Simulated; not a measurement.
Isolated molecules relaxed with PBE0-D4/def2-TZVP; ΔE leaves out vibrations. CCSD(T)/CBS is the MP2 limit (def2-TZVPP, def2-QZVPP) plus CCSD(T) − MP2 in def2-TZVPP, frozen cores. DFT in def2-TZVPP. Scalar relativity is left out up to krypton. One conformer a species, not always the lowest.

`OB[SiH2][ZnH]` + `CN[SiH3]` → `C[N]([SiH3])[ZnH]` + `OB[SiH3]`  (cleavage of the Zn–Si bond)

`OB[SiH2][ZnH]`:

```xyz
9

O     0.484    0.077   -2.116
B     0.872   -0.278   -0.869
Si   -0.522   -0.697    0.525
Zn   -1.002    1.272    1.778
H     1.218    0.297   -2.698
H     2.048   -0.279   -0.599
H     0.000   -1.737    1.462
H    -1.786   -1.222   -0.073
H    -1.311    2.567    2.590
```

`CN[SiH3]`:

Cartesian coordinates in Å:
```
C -0.863 -0.478 0.990
N 0.389 0.078 0.522
Si 0.671 0.498 -1.117
H -1.012 -0.264 2.052
H -1.693 -0.012 0.451
H -0.946 -1.564 0.847
H 1.184 -0.194 1.078
H -0.391 1.444 -1.554
H 0.651 -0.644 -2.082
H 2.011 1.136 -1.187
```

`C[N]([SiH3])[ZnH]`:

Cartesian coordinates in Å:
```
C 0.732 -0.152 -1.264
N 0.105 0.258 -0.016
Si -0.845 -0.888 0.829
Zn 0.285 1.936 0.691
H 1.423 -0.993 -1.118
H 1.312 0.657 -1.716
H -0.010 -0.465 -2.011
H -2.010 -1.383 0.035
H -0.074 -2.099 1.243
H -1.355 -0.202 2.053
H 0.437 3.332 1.274
```

`OB[SiH3]`:

```xyz
8

O    -0.172   -0.751   -1.664
B     0.442   -0.565   -0.476
Si   -0.363    0.717    0.872
H     0.280   -1.375   -2.239
H     1.460   -1.168   -0.240
H     0.627    1.783    1.203
H    -0.657   -0.010    2.141
H    -1.616    1.369    0.403
```

```csv
level,ΔE (kJ/mol)
r2SCAN0-D4,6.0
RPA@PBE/def2-TZVPP,-12.1
MP2/def2-SVP,-13.1
CCSD/def2-TZVPP,-5.0
```

Task: What does CCSD(T)/CBS give? (Estimate.)

Result: the program gave: -3.6 kJ/mol. The listed levels differ from it by 9.6, -8.5, -9.5, -1.4 kJ/mol.

Task: What do rigid-rotor, harmonic-oscillator terms from PBE0-D4/def2-TZVP frequencies (298.15 K, 1 bar) make of the CCSD(T)/CBS value? (Best estimate.)

Result: The calculation gave: ΔZPE = -8.0 kJ/mol, ΔH = -11.7 kJ/mol, ΔS = -1 J/(mol·K), ΔG = -11.4 kJ/mol. Modes under 50 cm⁻¹ make the entropy rough.

Largest T1 diagnostic among the species: 0.016.

The D4 term adds −4.4 kJ/mol with B3LYP and −2.3 kJ/mol with PBE0; it sums over pairs of atoms, weighted by their polarisabilities, and B3LYP, whose exchange is more repulsive, gets the larger term. In def2-TZVPP, CCSD(T) changes the Hartree–Fock value by −9.2 kJ/mol (the triples alone add −1.6 kJ/mol) and MP2 changes it by −16.0 kJ/mol. From r2SCAN to r2SCAN0 (25 % exact exchange), in def2-TZVPP and without D4, ΔE moves by +3.4 kJ/mol.

CCSD(T)/CBS has its own doubt, a few kJ/mol, so smaller differences from it don't rank the levels.

B3LYP here is the variant with VWN-RPA as its local correlation; programs differ in this.

Wall-clock times of runs on species here (8 to 11 atoms): CCSD(T)/def2-SVP single point (2 runs), 1.1 to 3.6 s each on 2 threads; PBE0-D4/def2-TZVPP single point (4 runs), 1.9 to 5.5 s each on 2 to 4 threads; r2SCAN0-D4/def2-TZVPP single point (4 runs), 2.9 to 4.9 s each on 2 to 4 threads; PBE0-D4/def2-TZVP relaxation (4 runs), 19 to 33 s each on 2 to 4 threads; CCSD(T)/def2-TZVPP single point (2 runs), 23 to 53 s each on 2 threads; PBE0-D4/def2-TZVP vibrational analysis (4 runs), 57 s to 2.8 min each on 2 to 4 threads. They ran on Arm Neoverse V1 or Intel Xeon 6985P-C (where recorded). Some hosts were shared, and the program was a development build.
